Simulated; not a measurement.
Reactions of `CB[Si](F)(F)F`.

Calculated with an electronic-structure code (gas phase, PBE0-D4/def2-TZVP geometries, no zero-point term in ΔE). CCSD(T)/CBS is the MP2 limit (def2-TZVPP, def2-QZVPP) plus CCSD(T) − MP2 in def2-TZVPP, frozen cores. This one scheme is used for every species. Functionals use def2-TZVPP. For Se outer-core shells are correlated without core-valence functions, which leaves a few kJ/mol of doubt a bond. Scalar relativity is left out up to krypton. One conformer a species, not always the lowest.

```csv
reaction,PBE-D4 (kJ/mol),PBE0-D4 (kJ/mol),ωB97M-V (kJ/mol)
`CB[Si](F)(F)F` + HCl → `F[Si](F)(F)BCl` + CH₄,-90,-88,-88
`CB[Si](F)(F)F` + H₂ → `B[Si](F)(F)F` + CH₄,-1,-7,-10
`CB[Si](F)(F)F` → `CBF` + `F[Si]F`,118,136,112
`CB[Si](F)(F)F` + `NC=[Se]` → `CBNC=[Se]` + `F[SiH](F)F`,-126,-130,-137
`CB[Si](F)(F)F` + H₂S → `F[Si](F)(F)S` + `BC`,-62,-67,-73
`CB[Si](F)(F)F` + `F[Si](F)(F)S` → `F[Si](F)(F)S[Si](F)(F)F` + `BC`,-60,-65,-70
`CB[Si](F)(F)F` + `F[SiH2]F` → `CB[SiH](F)F` + `F[SiH](F)F`,7,6,7
`CB[Si](F)(F)F` + `O=CO` → `CBOC=O` + `F[SiH](F)F`,-114,-120,-133
`CB[Si](F)(F)F` + `C=N` → `C=NBC` + `F[SiH](F)F`,-139,-134,-134
```

Question: Give the CCSD(T)/CBS values in the same order. (Estimate.)

Answer: the program gave: -89, -13, 131, -144, -71, -67, 5, -135, -132 kJ/mol.

Largest T1 diagnostic: 0.017, for `CBNC=[Se]`.

Wall-clock times of runs on species here: PBE0-D4/def2-TZVP vibrational analysis (20 runs), 0.15 s to 7.5 min each. They ran on 2 to 4 threads of various AMD EPYC, Arm Neoverse and Intel Xeon processors (where recorded), plus one NVIDIA H100 GPU for one of the runs. Some shared hosts and GPUs; development build.
